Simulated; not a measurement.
Reaction R1 → P1 + P2, each structure at its B3LYP-D3(BJ)/def2-TZVP stationary point, reached from a drawn start (curvature not checked).
R1: F6W (SMILES [F][W]([F])([F])([F])([F])[F]), charge 0, multiplicity 1.
P1, F5W (SMILES [F][W]([F])([F])([F])[F]) (charge 0, multiplicity 2):
```xyz
6

W     -0.02939     0.04591    -0.00020
F     -0.02870     0.05222     1.89721
F     -0.02828     0.04024    -1.89757
F      1.80453    -0.14717     0.00030
F     -0.92049     1.63775    -0.00518
F     -0.79778    -1.62896     0.00544
```
P2: F atom, charge 0, multiplicity 2.

P less R. No zero-point or thermal terms; singlets are restricted closed shells; open shells are unrestricted; no spin–orbit coupling. The spin states of the d-block species are the ones drawn and need not be the lowest.

Correlated levels freeze the cores.

Run with Gaussian orbitals. Each number belongs to the level named beside it. Elements past Kr take the def2 small-core potentials, without spin–orbit coupling.

```json
[
 {"level": "HF/def2-SVP", "reaction energy (kcal/mol)": "53.98"},
 {"level": "HF/def2-TZVPP", "reaction energy (kcal/mol)": "61.27"},
 {"level": "SVWN5/def2-TZVPP", "reaction energy (kcal/mol)": "158.62"},
 {"level": "PBE/def2-TZVPP", "reaction energy (kcal/mol)": "132.68"},
 {"level": "B3LYP/def2-TZVPP", "reaction energy (kcal/mol)": "119.14"},
 {"level": "BHLYP/def2-TZVPP", "reaction energy (kcal/mol)": "102.57"},
 {"level": "CAM-B3LYP/def2-TZVPP", "reaction energy (kcal/mol)": "119.64"},
 {"level": "MP2/def2-QZVPP", "reaction energy (kcal/mol)": "(withheld)"},
 {"level": "CCSD(T)/def2-TZVPP", "reaction energy (kcal/mol)": "(withheld)"}
]
```

**Question.** What belongs in the gaps?

**Answer.** 
- MP2/def2-QZVPP, reaction energy (kcal/mol): 130.32
- CCSD(T)/def2-TZVPP, reaction energy (kcal/mol): 116.80
